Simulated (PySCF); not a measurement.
**A series of derivatives of O[SiH2]OC1=CC1F**

Parent skeleton `[OH:1][SiH2:2][O:3][C:4]1=[CH:5][CH:6]1[F:7]`; one hydrogen on atom 5 is replaced by X. Hydrogens on one atom are averaged.

Relativity neglected, one conformer, gas phase. Geometry: GFN2-xTB; shielding tensors at PBE0/pcSseg-1 (GIAO); PySCF.

Scale: H2O for ¹⁷O; TMS for ²⁹Si and ¹³C and ¹H; ¹⁹F vs CFCl3 (reference shieldings calculated alike).

Known members:
```
      X    O1    Si2     O3     C4     C5    C6      F7  H(Si2)  H(C6)
  OC2H5  36.2  -27.9   83.7  109.9  116.7  75.9  -152.3    5.12   5.18
  COCH3  43.9  -30.8  177.9  162.4   94.0  71.7  -172.3    5.19   5.33
  CH2OH  37.8  -26.5  114.5  145.8   94.6  72.8  -164.0    5.21   5.16
    CHO  45.8  -29.7  189.2  166.2   94.6  70.7  -170.9    5.23   5.43
CH2SiH3  34.5  -27.8  100.8  136.3   98.4  73.9  -162.9    5.12   4.94
```

Four more derivatives gave (δ, ppm):
```
compound    O1    Si2     O3     C4     C5    C6      F7  H(Si2)  H(C6)
       1  35.3  -24.7  105.7  143.5   98.2  73.1  -165.6    5.12   5.15
       2  34.5  -27.6  103.4  140.2  101.0  73.6  -170.9    5.14   4.97
       3  36.1  -28.8  110.7  135.8  104.7  72.6  -178.0    5.11   5.08
       4  30.5  -26.1  119.2  139.7   85.7  73.9  -163.5    5.18   5.01
```

**Question.** Their substituents are CH2F, iPr, nPr, propynyl. Which is which?

**Answer.** 1: X = CH2F (O[SiH2]OC1=C(CF)[C@H]1F); 2: X = nPr (CCCC1=C(O[SiH2]O)[C@H]1F); 3: X = iPr (CC(C)C1=C(O[SiH2]O)[C@@H]1F); 4: X = propynyl (CC#CC1=C(O[SiH2]O)[C@H]1F).

Unscaled 19F shifts against computed CFCl3 carry errors that often reach 10 to 50 ppm. Experimental scales use liquid or dissolved standards, which lie at an offset from isolated H2O (liquid H2O: subtract about 36 ppm).

Run times: 9 timed runs behind this (PBE0/pcSseg-1 NMR shielding; inputs of 14 to 21 atoms) took 38 to 69 s of wall time each (median 58 s), on one thread of Arm Neoverse N1 or Arm Neoverse V1. The hosts were shared, so the times are rough.
